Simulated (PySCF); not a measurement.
# A survey of ³³S NMR shifts

Non-relativistic, gas phase, one conformer, rapidly exchanging positions averaged. Structure optimised with GFN2-xTB; shielding tensors at PBE0/pcSseg-1 (GIAO); PySCF 2.14.0 with density-fitted response routines.

Shieldings were converted by a linear fit to measured shifts: ³³S (scatter 33.3 ppm rms vs sulfate, solution or neat liquid). A few per cent of atoms miss by over 2 rms, more outside the fitted compound classes.

Q: Give the ³³S shifts of `COC(=O)c1occ(SC)p1`, `C=C(C)CCSCC`, `CCCS(=O)(=O)CCC`.

A: 
```
          compound     environment  δ (ppm)
COC(=O)c1occ(SC)p1  sulfide sulfur     -317
       C=C(C)CCSCC  sulfide sulfur     -290
   CCCS(=O)(=O)CCC  sulfone sulfur      -28
```

Q: Match the shifts 43, -12, -297 ppm to `C#Cc1pcc(C2CC2)s1`, `C=C(SC)C(C)(C)C`, `C#Cc1nnc(C(C)(C)C)s1`.

A: 43: C#Cc1pcc(C2CC2)s1 (aromatic ring sulfur); -12: C#Cc1nnc(C(C)(C)C)s1 (aromatic ring sulfur); -297: C=C(SC)C(C)(C)C (sulfide sulfur).

Run times: 6 timed runs behind this (PBE0/pcSseg-1 NMR shielding; inputs of 17 to 23 atoms) needed 34 s to 2 min of wall time each (median 58 s), on one thread of Arm Neoverse V1 or Intel Xeon 6975P-C (where recorded). Some hosts were shared with other jobs, which can slow a run.
